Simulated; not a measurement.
Saddle point of C$_{3}$H$_{10}$AlCl, singlet (C₃H₉Al ([CH3][Al]([CH3])[CH3]) + HCl → C₂H₆AlCl ([CH3][Al]([CH3])[Cl]) + CH₄; bonds formed: Al1–Cl6, C2–H5; bonds broken: Al1–C2, H5–Cl6), PBE0-D4/def2-TZVP structure:

```csv
atom,x (Å),y (Å),z (Å)
Al1,-0.1732,0.0534,-0.1252
C2,1.4108,-0.4907,1.0250
C3,0.0470,-0.2993,-2.0317
C4,-1.8847,0.1145,0.8106
H5,1.2581,1.2113,0.6889
Cl6,0.7821,2.4107,0.1882
H7,1.4589,-0.2026,2.0789
H8,2.4179,-0.4563,0.6000
H9,1.1400,-1.5588,1.0379
H10,-0.1126,-1.3606,-2.2521
H11,-0.6729,0.2623,-2.6338
H12,1.0488,-0.0425,-2.3853
H13,-2.6158,0.7265,0.2742
H14,-1.7888,0.5211,1.8212
H15,-2.3155,-0.8889,0.9032
```

Energies are electronic, without zero-point energy. Barriers and step energies count from the start structure reached by relaxing down the imaginary mode; all methods use the PBE0-D4 structures, on which another method's saddle can fall below an end. Basis: def2-TZVPP, with def2-QZVPP for the basis limit; cores frozen in the correlated methods. B3LYP uses VWN-RPA correlation. Extrapolation: Hartree–Fock as exp(−7.88 √X), correlation as X^−2.97.

```csv
method,barrier (kcal/mol),step energy (kcal/mol)
SPW92,-3.07,-37.84
PBE-D4,0.48,-39.78
BLYP-D4,3.01,-41.00
r2SCAN-D4,?,-41.95
B97M-V,4.80,-42.59
PBE0-D4,2.50,-40.88
B3LYP-D4,4.43,-41.86
r2SCAN0-D4,3.06,-42.38
BHLYP-D4,6.96,-43.29
CAM-B3LYP-D4,5.37,-41.72
wB97X-V,5.69,-41.36
wB97M-V,5.45,-40.92
B2PLYP,5.28,-42.16
PBE-QIDH,4.26,-41.69
RPA on PBE,?,-38.98
HF,?,-46.41
MP2,4.88,-41.41
CCSD,7.63,-41.16
CCSD(T),6.25,-40.59
```

(1) Fill in the withheld barriers. (Judge from chemistry; the value comes from the calculation.)

No T1 diagnostic of these runs exceeds 0.010. The end structure is not quite a true minimum (one mode of 55i cm⁻¹).

Results:

(1) Computed: RPA on PBE 7.11; r2SCAN-D4 1.43; HF 13.16 kcal/mol. Each is the energy of the saddle less that of the start structure, by the same method.

For comparison, the barrier by CCSD(T) at an estimated basis limit (MP2 extrapolated from triple and quadruple zeta, plus CCSD(T) − MP2 in triple zeta) is 5.80 kcal/mol.

Hydrogen chloride, the by-product of chloride precursors, can attack films and sites by steps of this kind.

Labels in which every atom is bracketed show which atoms are joined, not bond orders.

For scale, one of the runs: CCSD(T)/def2-TZVPP, 317 basis functions, launched by `dft run in.yaml --threads 8 --pin off --events-out ev --progress --plain --max-ram 19148MiB`. Time: 4.2 min of wall clock on 8 CPU threads of an Arm Neoverse V1; the host was shared. Peak host memory: 12 GiB.
